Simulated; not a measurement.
Neutral dubnium, configuration [Rn] 5f14 6d1 7s2 7d2 (not the ground configuration).

Method: scalar-relativistic Kohn-Sham, Wu-Cohen GGA, spin-polarised, spherical densities, finite nucleus; open shells are filled with parallel spins first (spin-orbit coupling, left out, can overturn this in heavy ions); Fermi nuclear charge, rms radius 5.96 fm (estimated from 0.836 A^(1/3) + 0.57 fm); computed with a radial shooting solver on a logarithmic mesh with Libxc functionals.

Energy parts (Ry):
part                        energy
total                  -78890.8659
kinetic                 99286.2492
electron-nucleus      -205593.1341
Hartree                 28617.2093
exchange-correlation    -1201.1903

Orbitals (lengths in bohr, moments of r in powers of bohr):
| orbital | occ. | eigenvalue (Ry) | <r^2> |
|---|---|---|---|
| 1s up | 1 | -11879.41 | 0.0001756 |
| 1s down | 1 | -11879.41 | 0.0001756 |
| 2s up | 1 | -2345.160 | 0.002576 |
| 2s down | 1 | -2345.158 | 0.002576 |
| 2p up | 3 | -1838.579 | 0.002515 |
| 2p down | 3 | -1838.578 | 0.002515 |
| 3s up | 1 | -617.0027 | 0.01661 |
| 3s down | 1 | -617.0023 | 0.01661 |
| 3p up | 3 | -480.3494 | 0.01901 |
| 3p down | 3 | -480.3489 | 0.01901 |
| 3d up | 5 | -385.4961 | 0.01607 |
| 3d down | 5 | -385.4951 | 0.01607 |
| 4s up | 1 | -169.7623 | 0.07469 |
| 4s down | 1 | -169.7610 | 0.07469 |
| 4p up | 3 | -125.3965 | 0.09125 |
| 4p down | 3 | -125.3953 | 0.09125 |
| 4d up | 5 | -89.24969 | 0.09843 |
| 4d down | 5 | -89.24824 | 0.09843 |
| 4f up | 7 | -53.89980 | 0.09106 |
| 4f down | 7 | -53.89848 | 0.09106 |
| 5s up | 1 | -41.31030 | 0.2970 |
| 5s down | 1 | -41.30713 | 0.2970 |
| 5p up | 3 | -26.84732 | 0.3899 |
| 5p down | 3 | -26.84458 | 0.3898 |
| 5d up | 5 | -14.14681 | 0.5165 |
| 5d down | 5 | -14.14390 | 0.5163 |
| 5f up | 7 | -2.55623 | 0.9590 |
| 5f down | 7 | -2.54596 | 0.9525 |
| 6s up | 1 | -6.99766 | 1.373 |
| 6s down | 1 | -6.97842 | 1.368 |
| 6p up | 3 | -3.53506 | 2.202 |
| 6p down | 3 | -3.49844 | 2.190 |
| 6d up | 1 | -0.89393 | 5.262 |
| 6d down | 0 | -0.84162 | 5.282 |
| 7s up | 1 | -1.02173 | 8.451 |
| 7s down | 1 | -0.97162 | 8.523 |
| 7d up | 2 | -0.09921 | 62.10 |

The highest occupied level is 7d up at -1.350 eV. The configuration is held as typed, so some empty levels lie below it. The density falls to 0.001 e/bohr^3 at r = 5.06 bohr. The electron density at the nucleus is 2.135e+07 e/bohr^3 (large components only).

Run time: the calculation behind this took 0.44 s of wall time on one thread (processor not recorded).
